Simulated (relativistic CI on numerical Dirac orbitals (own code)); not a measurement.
**Cf61+: computed level list**

Calculated at this level of theory: Dirac-Coulomb-Breit CI, orbitals from a KLI potential per configuration, a model potential for QED, unscaled Slater integrals (own radial code, finite nucleus).

Configuration list (outside the closed core [Ar] 3d10): 4s2 4p6 4d, 4s2 4p6 4f, 4s2 4p5 4d2, 4s2 4p5 4d 4f, 4s 4p6 4d2, 4s 4p6 4d 4f, 4s2 4p6 5s, 4s2 4p6 5p, 4s2 4p6 5d, 4s2 4p5 4d 5s, 4p6 4d2 4f, 4s2 4p6 5f, 4s 4p6 4f 5s, 4s2 4p5 4d 5p, 4s2 4p6 5g, 4s2 4p5 4d 5d, 4s 4p6 4d 5s, 4p6 4d3, 4p5 4d4, 4p5 4d3 4f, 4p6 4d 4f2, 4p6 4f3, 4p5 4d2 4f2, 4p5 4d 4f3, 4p6 4f2 5s, 4s 4p6 4f2, 4s 4p5 4f3, 4s 4p6 4f 5p, 4s 4p5 4f2 5p, 4p6 4f2 5p. Double excitations out of closed p, d and f shells are left out; levels of such configurations are missing from the list, as are those of other unlisted configurations, and high levels can miss mixing partners. These lack a partner that the ground configuration has and come out too high: 4s2 4p5 4d 5s, 4s2 4p5 4d 5p, 4s2 4p5 4d 5d, 4s2 4p6 5d, 4s2 4p6 5f.

The lowest level is 4s2 4p6 4d 2D_3/2, with 100 % of that term; Hund's rules for 4s2 4p6 4d give 2D with J = 3/2, in agreement.

```
No.  Configuration  Term     J   E (eV)    %  Next component (%)
  1     4s2 4p6 4d    2D   3/2    0.000  100                    
  2     4s2 4p6 4d    2D   5/2   83.913  100                    
  3    4p5 4d2(3F)   4D°   3/2  243.608   36              26 4F°
  4    4p5 4d2(3F)   4D°   1/2  246.547   79              19 2P°
  5    4p5 4d2(3F)   4F°   5/2  249.328   33              24 2D°
  6    4p5 4d2(3F)   2G°   7/2  250.862   35              28 4G°
  7    4p5 4d2(1S)   2P°   3/2  264.245   35              20 4P°
  8    4p5 4d2(3F)   4D°   5/2  322.837   47              21 4P°
  9    4p5 4d2(3F)   4G°   9/2  327.262   69              20 2G°
 10    4p5 4d2(3F)   4F°   7/2  328.801   42              32 4D°
 11    4p5 4d2(3F)   4D°   3/2  332.089   47              34 2D°
 12    4p5 4d2(3P)   4P°   5/2  332.643   37              34 2F°
 13    4p5 4d2(1G)   2H°  11/2  334.135   74              26 4G°
 14    4p5 4d2(3F)   2G°   7/2  335.104   45              30 2F°
 15    4p5 4d2(3P)   2S°   1/2  338.562   35              30 4P°
 16    4p5 4d2(1G)   2F°   7/2  342.453   33              32 2G°
 17    4p5 4d2(3P)   4D°   5/2  342.967   46              40 2D°
 18    4p5 4d2(3P)   4S°   3/2  345.208   37              29 2D°
 19    4p5 4d2(1G)   2G°   9/2  346.303   64              20 2H°
 20    4p5 4d2(1G)   2F°   5/2  352.008   51   36 4s2 4p6 4f 2F°
 21    4p5 4d2(3F)   2D°   3/2  365.314   45              26 4F°
 22    4p5 4d2(3P)   2P°   1/2  373.939   74              20 4D°
 23     4s2 4p6 4f   2F°   7/2  399.226   72  14 4s2 4p5 4d2 2F°
 24     4s2 4p6 4f   2F°   5/2  400.883   61  28 4s2 4p5 4d2 2F°
 25    4p5 4d2(3F)   4G°  11/2  410.645   74              26 2H°
 26    4p5 4d2(1D)   2D°   5/2  415.267   52              19 2F°
 27    4p5 4d2(3F)   4F°   9/2  418.070   51              42 2G°
 28    4p5 4d2(1D)   2F°   7/2  423.940   45              37 4D°
 29    4p5 4d2(1D)   2P°   1/2  424.318   59              27 2S°
 30    4p5 4d2(1S)   2P°   3/2  439.147   56              23 2D°
 31    4p5 4d2(3F)   2F°   7/2  444.212   38              23 4D°
 32    4p5 4d2(3P)   2P°   3/2  454.155   55              17 2D°
 33    4p5 4d2(3F)   2D°   5/2  457.149   56              14 2F°
 34  4s2 4p5 4d 4f    4G   5/2  607.793   84               12 2F
 35  4s2 4p5 4d 4f    2I  11/2  618.844   46               33 4I
 36  4s2 4p5 4d 4f    4G   7/2  619.305   40               32 4H
 37  4s2 4p5 4d 4f    4F   3/2  622.003   36               26 2D
 38  4s2 4p5 4d 4f    4D   1/2  623.066   64               31 2P
 39  4s2 4p5 4d 4f    2D   5/2  624.438   29               27 4F
 40  4s2 4p5 4d 4f    4H   9/2  624.552   32               29 2H
 41  4s2 4p5 4d 4f    2F   7/2  627.927   31               27 2G
 42  4s2 4p5 4d 4f    4F   3/2  630.852   67               16 4D
 43  4s2 4p5 4d 4f    4F   5/2  632.548   36               25 4G
 44  4s2 4p5 4d 4f    2H   9/2  638.013   38               29 4H
 45  4s2 4p5 4d 4f    4G   7/2  639.647   33               24 2G
 46  4s2 4p5 4d 4f    4P   1/2  639.941   49               24 2S
 47  4s2 4p5 4d 4f    4D   7/2  646.214   26               25 2G
 48  4s2 4p5 4d 4f    2D   5/2  647.079   33               19 4F
 49  4s2 4p5 4d 4f    2P   3/2  647.912   27               25 4D
 50  4s2 4p5 4d 4f    2H  11/2  649.613   38               30 4G
 51  4s2 4p5 4d 4f    4F   9/2  651.179   39               34 4G
 52  4s2 4p5 4d 4f    4I  13/2  653.482   52               36 2I
 53  4s2 4p5 4d 4f    4D   7/2  654.907   32               21 2F
 54  4s2 4p5 4d 4f    2F   5/2  655.058   42               22 4D
 55  4s2 4p5 4d 4f    2G   9/2  657.073   33               32 2H
 56  4s2 4p5 4d 4f    4G   9/2  661.059   34               23 2G
 57  4s2 4p5 4d 4f    2F   5/2  661.893   54               21 2D
 58  4s2 4p5 4d 4f    2P   3/2  663.146   26               25 2D
 59  4s2 4p5 4d 4f    2G   7/2  663.203   41               17 4D
 60  4s2 4p5 4d 4f    4H  11/2  664.620   39               24 2H
 61  4s2 4p5 4d 4f    2G   7/2  666.013   29               23 4D
 62  4s2 4p5 4d 4f    2D   3/2  667.956   50               26 2P
 63  4s2 4p5 4d 4f    4P   5/2  668.704   34               28 2D
 64  4s2 4p5 4d 4f    2P   1/2  670.817   51               26 2S
 65    4p5 4d2(3F)   4G°   5/2  674.852   48              40 2F°
 66    4p5 4d2(1S)   2P°   1/2  702.822   54              33 4D°
 67  4s2 4p5 4d 4f    4F   5/2  704.830   31               28 4D
 68  4s2 4p5 4d 4f    4P   3/2  706.332   41               23 4D
 69  4s2 4p5 4d 4f    4F   7/2  706.366   40               18 4G
 70  4s2 4p5 4d 4f    4H  11/2  709.111   44               41 2H
```

Energies count from the lowest computed level; ° marks odd parity. Percentages are summed over parent terms; the parents shown are those of the largest component, closed shells are left out there.

The mean weight of the leading LS term, summed over parents, in these 70 levels is 47 %, and that of the leading jj configuration (from the same eigenvectors) 95 %, so jj coupling describes them better and the LS labels are nominal.

At this charge energies of transitions that change n are usually good to better than 1 %, and those within a shell (Δn = 0) to a few per cent.

LS names give the leading component of a level, which can be under half, so a name can repeat, a term be missing and a line seem to break the LS rules.

The calculation behind this took 22 s of wall time on one thread of Arm Neoverse N1. The host was shared with other jobs.
